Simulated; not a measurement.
Basis sets compared for trans-Ru(SnMe3)2(CO)4 (C10H18O4RuSn2). The state is a singlet with charge 0. Geometry PBE-D4/def2-SVP. The program on 2 threads of AMD EPYC 7R13 on a shared host and a share (18 GiB) of an NVIDIA H100 80GB HBM3; times are rough, and most runs start from earlier orbitals.

```xyz
35

Ru   -0.001   -0.004    0.008
Sn    2.039    1.370    1.211
C     2.916    2.813   -0.176
C     1.343    2.449    2.979
C     3.615   -0.011    1.830
H     3.742    3.358    0.324
H     2.152    3.542   -0.508
H     3.318    2.287   -1.064
H     0.558    3.179    2.699
H     0.924    1.740    3.718
H     2.192    2.992    3.440
H     3.213   -0.754    2.547
H     4.016   -0.547    0.948
H     4.437    0.551    2.315
Sn   -2.039   -1.372   -1.209
C    -3.672   -0.003   -1.692
C    -1.368   -2.313   -3.064
C    -2.829   -2.927    0.107
H    -4.497   -0.559   -2.180
H    -3.316    0.789   -2.379
H    -4.056    0.471   -0.768
H    -1.001   -1.542   -3.769
H    -0.550   -3.029   -2.858
H    -2.214   -2.855   -3.531
H    -2.034   -3.652    0.367
H    -3.217   -2.472    1.039
H    -3.654   -3.463   -0.403
C     1.290   -0.770   -1.210
O     2.069   -1.227   -1.937
C    -1.292    0.761    1.227
O    -2.070    1.216    1.955
C    -0.287    1.465   -1.215
O    -0.461    2.346   -1.948
C     0.281   -1.474    1.231
O     0.452   -2.353    1.967
```

In the def2 sets Ru, Sn take a core potential; there is no spin–orbit coupling. Single mean-field runs in def2-TZVP are fitted with def2-universal-jkfit.

Binding counts from free atoms (Ru quintet, Sn triplet, C triplet, H doublet, O triplet) in the same basis, without a counterpoise term.

| level | functions | energy (Eh) | HOMO (eV) | LUMO (eV) | binding per atom (eV) | wall time |
| --- | --- | --- | --- | --- | --- | --- |
| PBE-D4/def2-SVP | 369 | -1215.1879 | -5.23 | -2.49 | 4.48 | 3.3 s |
| PBE0-D4/def2-SVP | 369 | -1215.1734 | -6.11 | -1.56 | 4.34 | 4.9 s |

Question: Estimate the rows for PBE-D4/def2-TZVP, PBE0-D4/def2-TZVP (with forces).

Answer: 
| level | functions | energy (Eh) | HOMO (eV) | LUMO (eV) | binding per atom (eV) | wall time |
| --- | --- | --- | --- | --- | --- | --- |
| PBE-D4/def2-TZVP | 682 | -1216.0286 | -5.37 | -2.66 | 4.45 | 4.6 s |
| PBE0-D4/def2-TZVP (with forces) | 682 | -1216.0038 | -6.19 | -1.67 | 4.31 | 5.5 s |
